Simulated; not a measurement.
`[CH3][Al]([NH2])[Br]` + `O[SiH2][SiH](O)F` → `CO[SiH2][SiH](O)F` + `[NH2][AlH][Br]`  (substitution at a C–Al bond)

Gas-phase electronic energies from the program, PBE0-D4/def2-TZVP geometries. CBS: MP2 limit from def2 TZ/QZ plus the TZ coupled-cluster correction, frozen cores. DFT in def2-TZVPP. For Br outer-core shells are correlated without core-valence functions, which leaves a few kJ/mol of doubt a bond. Scalar relativity is left out up to krypton. Each species was taken in one conformer, which may not be the lowest.

`[CH3][Al]([NH2])[Br]`:

Cartesian coordinates in Å:
```
C -0.794 -1.143 0.603
Al 0.037 0.149 -0.576
N 1.101 1.438 -0.025
Br -0.331 0.074 -2.813
H -0.527 -2.163 0.312
H -0.496 -0.999 1.645
H -1.884 -1.073 0.550
H 1.359 1.601 0.934
H 1.536 2.116 -0.630
```

`O[SiH2][SiH](O)F`:

```xyz
10

O     0.009    0.127   -1.769
Si    0.983   -0.336   -0.503
Si   -0.491    0.042    1.290
O    -1.642    1.047    0.708
F    -1.127   -1.356    1.743
H     0.346    0.047   -2.662
H     2.212    0.506   -0.434
H     1.425   -1.752   -0.649
H     0.058    0.657    2.519
H    -1.773    1.018   -0.244
```

`CO[SiH2][SiH](O)F`:

Z-matrix (Å, degrees):
```
C
O 1 1.409
H 1 1.096 2 111.4
H 1 1.096 2 111.4 3 -121.4
H 1 1.091 2 108.3 3 119.3
Si 2 1.646 1 122.6 3 60.5
Si 6 2.342 2 105.9 1 -179.1
H 6 1.493 2 111.0 1 -57.9
H 6 1.493 2 110.7 1 60.9
O 7 1.638 6 105.7 2 -177.1
F 7 1.603 6 110.0 2 64.1
H 7 1.488 6 115.3 2 -54.4
H 10 0.959 7 119.1 6 170.2
```

`[NH2][AlH][Br]`:

```xyz
6

N     0.966   -0.214   -0.172
Al   -0.765    0.021    0.002
Br   -1.459    1.624    1.432
H     1.389   -0.898   -0.779
H     1.672    0.312    0.318
H    -1.802   -0.844   -0.801
```

```
             level  ΔE (kJ/mol)
            PBE-D4        103.6
           ωB97X-V         96.5
           ωB97M-V        103.9
    MP2/def2-TZVPP        108.4
SCS-MP2/def2-TZVPP         98.9
   CCSD/def2-TZVPP         99.2
CCSD(T)/def2-TZVPP        101.2
SCS-MP2/def2-QZVPP        101.0
```

(1) What does CCSD(T)/CBS give? (An estimate is asked.)

Largest T1 diagnostic among the species: 0.012.

Results:

(1) The calculation gave: +104.8 kJ/mol. The listed levels differ from it by -1.2, -8.3, -0.9, 3.6, -5.9, -5.6, -3.6, -3.8 kJ/mol.

In def2-TZVPP, CCSD(T) changes the Hartree–Fock value by +19.7 kJ/mol (the triples alone add +2.0 kJ/mol) and MP2 changes it by +26.9 kJ/mol.

CCSD(T)/CBS has its own doubt, a few kJ/mol and more with outer-core shells, so smaller differences from it don't rank the levels.

Wall-clock times of runs on species here (6 to 13 atoms): PBE-D4/def2-TZVPP single point (4 runs), 1.1 to 3.3 s each on 2 to 4 threads, plus one NVIDIA H100 GPU for one of the runs; wB97X-V/def2-TZVPP single point (4 runs), 3.3 to 7.5 s each on 2 to 4 threads, plus one NVIDIA H100 GPU for one of the runs; MP2/def2-QZVPP single point (4 runs), 5 to 16 s each on 2 to 4 threads, plus one NVIDIA H100 GPU for one of the runs; PBE0-D4/def2-TZVP vibrational analysis (3 runs), 62 to 84 s each on 2 to 4 threads. The processor was AMD EPYC 7R13 (where recorded). Some hosts and some GPUs were shared, so the times are rough. The program was a development build.
